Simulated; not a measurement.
Results of a calculation; reference values are marked as such.
Species: neutral darmstadtium. Configuration: [Rn] 5f14 6d9 7s1 (a chosen configuration; the ground configuration is not known). Level of theory: non-relativistic Kohn-Sham, B86b exchange with PBE correlation, spin-polarised, spherical densities, point nucleus; open shells are filled with parallel spins first (spin-orbit coupling, left out, can overturn this in heavy ions); relativity is left out, which matters for an element this heavy (a radial shooting solver on a logarithmic mesh with Libxc functionals).

Radial electron density D(r) = 4 pi r^2 rho(r):

| r (bohr) | D(r) (e/bohr) | spin D(r) |
|---|---|---|
| 0.0004582 | 2.305 | 0.0000349 |
| 0.0005377 | 3.120 | 0.0000472 |
| 0.000631 | 4.209 | 0.0000636 |
| 0.0007464 | 5.742 | 0.0000868 |
| 0.0008759 | 7.685 | 0.000116 |
| 0.001028 | 10.24 | 0.000154 |
| 0.001206 | 13.55 | 0.000204 |
| 0.001427 | 18.07 | 0.000271 |
| 0.001675 | 23.56 | 0.000353 |
| 0.001965 | 30.44 | 0.000454 |
| 0.002306 | 38.90 | 0.000576 |
| 0.002728 | 49.63 | 0.000727 |
| 0.003201 | 61.62 | 0.000891 |
| 0.003757 | 75.17 | 0.00107 |
| 0.004409 | 89.83 | 0.00124 |
| 0.005215 | 105.6 | 0.00139 |
| 0.00612 | 119.7 | 0.00148 |
| 0.007182 | 131.7 | 0.00147 |
| 0.008428 | 140.0 | 0.00133 |
| 0.00997 | 143.9 | 0.00103 |
| 0.0117 | 142.9 | 0.000618 |
| 0.01373 | 139.1 | 0.000190 |
| 0.01611 | 135.5 | -0.0000448 |
| 0.01891 | 136.3 | 0.000237 |
| 0.02237 | 145.7 | 0.00153 |
| 0.02625 | 163.4 | 0.00409 |
| 0.0308 | 185.6 | 0.00817 |
| 0.03614 | 204.4 | 0.0137 |
| 0.04276 | 211.7 | 0.0206 |
| 0.05018 | 204.8 | 0.0275 |
| 0.05888 | 192.2 | 0.0337 |
| 0.0691 | 187.0 | 0.0374 |
| 0.08174 | 197.0 | 0.0350 |
| 0.09592 | 211.8 | 0.0240 |
| 0.1126 | 212.2 | 0.00796 |
| 0.1321 | 190.6 | 0.0000605 |
| 0.1563 | 163.3 | 0.0177 |
| 0.1834 | 157.5 | 0.0550 |
| 0.2152 | 168.2 | 0.0770 |
| 0.2525 | 164.9 | 0.0518 |
| 0.2987 | 128.3 | 0.00457 |
| 0.3506 | 85.29 | 0.0165 |
| 0.4114 | 66.45 | 0.101 |
| 0.4828 | 71.17 | 0.164 |
| 0.5665 | 73.93 | 0.116 |
| 0.6702 | 60.23 | 0.0140 |
| 0.7865 | 40.93 | 0.0252 |
| 0.9229 | 27.55 | 0.198 |
| 1.083 | 21.33 | 0.438 |
| 1.281 | 17.43 | 0.617 |
| 1.503 | 13.29 | 0.673 |
| 1.764 | 8.986 | 0.657 |
| 2.07 | 5.506 | 0.620 |
| 2.449 | 3.096 | 0.573 |
| 2.874 | 1.742 | 0.506 |
| 3.373 | 0.9625 | 0.410 |
| 3.958 | 0.5139 | 0.294 |
| 4.682 | 0.2487 | 0.178 |
| 5.495 | 0.1133 | 0.0933 |
| 6.448 | 0.04542 | 0.0409 |
| 7.567 | 0.01532 | 0.0145 |
| 8.951 | 0.003840 | 0.00375 |
| 10.5 | 0.0007747 | 0.000766 |
| 12.33 | 0.0001132 | 0.000113 |

D(r) has 5 maxima, at r = 0.0104, 0.0424, 0.105, 0.229, 0.540 bohr, and minima at 0.0172, 0.0675, 0.175, 0.421 bohr, inside which lie 1.88, 11.32, 31.65, 61.90 electrons.

Timing: the calculation behind this took 0.18 s on one thread (processor not recorded).
